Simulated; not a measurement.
Results of a calculation; reference values are marked as such.
The lawrencium ion Lr2+, configuration [Rn] 5f13 7s1 7p1 (not the ground configuration). Level of theory: scalar-relativistic Kohn-Sham, BLYP, spin-unpolarised, spherical densities, point nucleus (a radial shooting solver on a logarithmic mesh with Libxc functionals).

Unscreened Slater integrals over Kohn-Sham orbitals (eV).

\begin{tabular}{lr}
integral & value \\ \hline
F0(7p,7p) & 6.5802 \\
F2(7p,7p) & 3.6471 \\
F0(7p,7s) & 7.3372 \\
G1(7p,7s) & 3.9923 \\
F0(7p,5f) & 8.5021 \\
F2(7p,5f) & 1.4088 \\
G2(7p,5f) & 0.37047 \\
G4(7p,5f) & 0.33225 \\
F0(7p,6p) & 8.2082 \\
F2(7p,6p) & 2.1270 \\
G0(7p,6p) & 0.38252 \\
G2(7p,6p) & 0.53704 \\
F0(7s,7s) & 8.6738 \\
F0(7s,5f) & 10.955 \\
G3(7s,5f) & 0.59817 \\
F0(7s,6p) & 10.453 \\
G1(7s,6p) & 1.2516 \\
F0(5f,5f) & 25.839 \\
F2(5f,5f) & 12.891 \\
F4(5f,5f) & 8.4577 \\
F6(5f,5f) & 6.2280 \\
F0(5f,6p) & 19.369 \\
F2(5f,6p) & 8.1762 \\
G2(5f,6p) & 4.8404 \\
G4(5f,6p) & 3.6500 \\
F0(6p,6p) & 16.790 \\
F2(6p,6p) & 9.1967 \\
\end{tabular}

Derived for the open shells (J is the average intra-shell exchange parameter used in DFT+U). 5f: F4/F2 = 0.656, F6/F2 = 0.483, J = (286 F2 + 195 F4 + 250 F6)/6435 = 1.071 eV. 7p: J = F2/5 = 0.7294 eV.

The run behind this took 0.27 s of wall time on one thread (processor not recorded).
